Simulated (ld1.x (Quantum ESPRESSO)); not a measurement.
Which change was made? (Th, TM)

```json
{
  "Element": "thorium",
  "Generator": "ld1.x (Quantum ESPRESSO) 7.5",
  "Type": "norm-conserving Troullier–Martins (Kleinman–Bylander form)",
  "Functional": "PBE",
  "Relativity": "fully relativistic",
  "Frozen core": "[Rn]",
  "Valence charge": "4",
  "Reference configuration": "5f0 6d2 7s2 7p0",
  "Partial waves": "7s (bound): rc 2.90 bohr; 7p (bound, empty): rc 3.70 bohr; 6d (bound): rc 4.10 bohr; 5f (bound, empty): rc 1.50 bohr",
  "Local potential": "all-electron potential smoothed inside 1.20 bohr (lloc = -1)",
  "Core correction": "a·sin(br)/r model core inside 1.20 bohr"
}
```

Open shells are filled in proportion to 2j + 1 (rel_dist='average').

Cutoffs, loose and tight: the cutoffs (Ry, on a coarse ladder) from which the occupation-weighted sum of valence levels, in a spherical-Bessel basis at the reference potential, stays within 10 and 1 mRy of its value at 400 Ry. They do not see the model core or the augmentation charge, which bear on the density cutoff. Test errors are all-electron minus pseudo excitation energies from the reference, over the configurations 5f0 6d2 7s1 7p0; 5f0 6d2 7s0 7p0; 5f0 6d1 7s0 7p0; 5f0 6d3 7s1 7p0; 5f0 6d1 7s2 7p0; 5f1 6d1 7s2 7p0; 5f0 6d2 7s0 7p2; variants that change the core or the reference have their own tests. The largest error is taken over the tests solved by every variant that gives reliable tests at all, those not shown here included: 5f0 6d1 7s2 7p0; 5f0 6d2 7s0 7p0; 5f0 6d2 7s1 7p0; 5f0 6d3 7s1 7p0.

The base gives: outcome: generated; cutoff, loose: 8 Ry; cutoff, tight: 18 Ry; bound ghosts: s, p1/2, p3/2, d5/2, d3/2; largest test error (meV): -56.

(1) After one change the result is: outcome: generated; cutoff, loose: 8 Ry; cutoff, tight: 18 Ry; bound ghosts: f7/2, s, p1/2, p3/2, d5/2, d3/2; largest test error (meV): -56. Which change was it?
A. all radii but the core radius scaled by about 1.20 (s 3.50, p 4.46, d 4.94, f 1.80 bohr); local potential all-electron potential smoothed inside 1.44 bohr (lloc = -1)
B. wave 5f (bound): rc 1.50 bohr becomes 5f (bound): rc 0.96 bohr
C. scalar-relativistic

## Answers

(1) B. The others give: all radii but the core radius scaled by about 1.20 (s 3.50, p 4.46, d 4.94, f 1.80 bohr); local potential all-electron potential smoothed inside 1.44 bohr (lloc = -1) → outcome: generated; cutoff, loose: 8 Ry; cutoff, tight: 10 Ry; bound ghosts: s, p3/2, p1/2; largest test error (meV): -75 | scalar-relativistic → outcome: generated; cutoff, loose: 8 Ry; cutoff, tight: 18 Ry; bound ghosts: s, p, d; largest test error (meV): -60.

Time and hardware: 4 timed runs behind this took 2.4 to 3.5 s of wall time each, on one thread (processor not recorded).
